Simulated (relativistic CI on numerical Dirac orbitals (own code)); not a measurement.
## Electric-dipole lines of Lr LXXV

Calculated at this level of theory: Dirac-Coulomb-Breit CI, KLI orbitals optimised for each configuration, a model potential for QED, unscaled Slater integrals (own radial code, finite nucleus).

Configurations in the expansion (outside the closed core [Ar]): 3d¹⁰4s, 3d¹⁰4p, 3d¹⁰4d, 3d¹⁰4f, 3d¹⁰5s, 3d¹⁰5p, 3d¹⁰5d, 3d¹⁰5f, 3d¹⁰5g, 3d⁹4s², 3d⁹4p², 3d⁸4s4p², 3d¹⁰6s, 3d⁹4p4d, 3d¹⁰6p, 3d⁹4s4p. Levels of other configurations are missing.

```
λ vac (nm)                Lower                  Upper   A (s⁻¹)  log gf  S velocity/length
   0.53555    3d¹⁰4p ²P°3/2 [3]      3d¹⁰5d ²D5/2 [12]  4.12e+13    0.03               1.00
   0.56883     3d¹⁰4d ²D3/2 [4]     3d¹⁰5f ²F°5/2 [13]  7.76e+13    0.35               0.98
   0.59511     3d¹⁰4d ²D5/2 [5]     3d¹⁰5f ²F°7/2 [14]  8.41e+13    0.55               0.99
   0.65633    3d¹⁰4f ²F°5/2 [6]      3d¹⁰5g ²G7/2 [15]  1.44e+14    0.87               0.99
   0.66594    3d¹⁰4f ²F°7/2 [7]      3d¹⁰5g ²G9/2 [16]  1.47e+14    0.99               0.99
   0.70485    3d¹⁰4p ²P°3/2 [3]       3d¹⁰5s ²S1/2 [8]  5.55e+13   -0.08               1.00
    1.4329    3d⁹4p² ²D5/2 [23]    3d⁹4p4d ²D°5/2 [62]  1.74e+13    0.51               0.96
    1.4409    3d⁹4p² ²D5/2 [23]    3d⁹4p4d ²F°7/2 [61]  1.68e+13    0.62               0.98
    1.4419    3d⁹4p² ²D3/2 [31]    3d⁹4p4d ²F°5/2 [85]  1.71e+13    0.50               0.98
    1.4507    3d¹⁰4p ²P°1/2 [2]       3d¹⁰4d ²D3/2 [4]  1.24e+13    0.19               1.01
    1.4517    3d⁹4p² ²G9/2 [43]  3d⁹4p4d ²H°11/2 [107]  1.32e+13    0.70               0.97
    1.5394  3d⁹4s4p ⁴F°9/2 [32]      3d⁹4p² ⁴F9/2 [87]  8.58e+12    0.48               1.01
    1.5547    3d⁹4s² ²D5/2 [17]    3d⁹4s4p ²D°5/2 [39]  1.41e+13    0.49               1.00
    1.5567  3d⁹4s4p ⁴D°5/2 [18]      3d⁹4p² ⁴D7/2 [40]  7.80e+12    0.36               1.01
    1.5606    3d⁹4s² ²D5/2 [17]    3d⁹4s4p ²P°3/2 [38]  1.40e+13    0.31               1.02
    1.5624    3d⁹4s² ²D3/2 [22]    3d⁹4s4p ²F°5/2 [53]  1.39e+13    0.48               1.02
    1.5641    3d⁹4s² ²D5/2 [17]    3d⁹4s4p ²F°7/2 [37]  1.39e+13    0.61               1.02
    1.5673  3d⁹4s4p ²F°5/2 [27]      3d⁹4p² ²G7/2 [66]  9.77e+12    0.46               1.05
    1.5681  3d⁹4s4p ²F°7/2 [19]      3d⁹4p² ²G9/2 [43]  9.78e+12    0.56               1.05
    1.5828     3d¹⁰4s ²S1/2 [1]      3d¹⁰4p ²P°3/2 [3]  1.02e+13    0.18               1.00
    1.6006  3d⁹4s4p ²F°7/2 [37]      3d⁹4p² ⁴F9/2 [87]  1.01e+13    0.59               1.05
    3.0235    3d¹⁰5p ²P°1/2 [9]      3d¹⁰5d ²D3/2 [11]  3.87e+12    0.33               1.01
    3.2943     3d¹⁰5s ²S1/2 [8]     3d¹⁰5p ²P°3/2 [10]  3.02e+12    0.29               1.01
    3.3029     3d¹⁰4d ²D3/2 [4]      3d¹⁰4f ²F°5/2 [6]  9.71e+11   -0.02               1.03
    3.3657    3d¹⁰4p ²P°3/2 [3]       3d¹⁰4d ²D5/2 [5]  1.34e+12    0.14               1.02
    4.1963     3d¹⁰4d ²D5/2 [5]      3d¹⁰4f ²F°7/2 [7]  5.12e+11    0.03               1.03
    5.9324    3d¹⁰6s ²S1/2 [24]     3d¹⁰6p ²P°3/2 [30]  1.13e+12    0.38               1.02
    6.8992   3d¹⁰5p ²P°3/2 [10]      3d¹⁰5d ²D5/2 [12]  4.42e+11    0.28               1.00
    7.1266    3d¹⁰5d ²D3/2 [11]     3d¹⁰5f ²F°5/2 [13]  3.43e+11    0.19               1.01
    9.0720    3d¹⁰5d ²D5/2 [12]     3d¹⁰5f ²F°7/2 [14]  1.80e+11    0.25               1.00
```

Terms are leading LS components. Brackets give the number of a level in order of energy, since labels repeat. The list gives strong lines, with weight on those to low levels, among the lowest 168 of 379 levels, so that lines to higher ones, which can be the strongest, are missing. Levels whose partners in the same complex of configurations lie outside the list can be far off, and so can their lines. Rates are taken at the computed energies, electric ones in the length gauge. A velocity-to-length ratio far from 1 marks an uncertain rate.

At this charge energies of transitions that change n are usually good to better than 1 %, and those within a shell (Δn = 0) to a few per cent.

LS names give the leading component of a level, which can be under half, so a name can repeat, a term be missing and a line seem to break the LS rules.

Cost: the calculation behind this took 1.3 s of wall time on one thread (processor not recorded).
